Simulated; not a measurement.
Reaction (redistribution): `C[SiH2][S][Zn][F]` + `CC(C)O[SiH2]Cl` → `CC(C)[O][Zn][F]` + `C[SiH2]S[SiH2]Cl`

Calculated with an electronic-structure code (gas phase, PBE0-D4/def2-TZVP geometries, no zero-point term in ΔE). CBS: MP2 limit from def2 TZ/QZ plus the TZ coupled-cluster correction, frozen cores. Functionals use def2-TZVPP. Scalar relativity is left out up to krypton. One conformer a species, not always the lowest.

CCSD(T)/CBS gives +110.6 kJ/mol.

(1) Another level gave +105.7 kJ/mol. Which?
A. HF/def2-TZVPP
B. r2SCAN/def2-TZVPP
C. PBE-D4/def2-TZVPP
D. B2PLYP/def2-TZVPP

Largest T1 diagnostic among the species: 0.016.

Results:

(1) B. r2SCAN 105.7, B2PLYP 110.7, PBE-D4 96.4, HF/def2-TZVPP 134.5 kJ/mol.

From PBE to PBE0 (25 % exact exchange), in def2-TZVPP and without D4, ΔE moves by +9.5 kJ/mol. In def2-TZVPP, CCSD(T) changes the Hartree–Fock value by −26.9 kJ/mol (the triples alone add −3.8 kJ/mol) and MP2 changes it by −27.6 kJ/mol.

CCSD(T)/CBS has its own doubt, a few kJ/mol, so smaller differences from it don't rank the levels.

Wall-clock times of runs on species here: PBE0-D4/def2-TZVP vibrational analysis (2 runs), 3.2 to 4.3 min each. They ran on 4 threads of Arm Neoverse V1 or Intel Xeon Platinum 8175M. Shared hosts; development build.
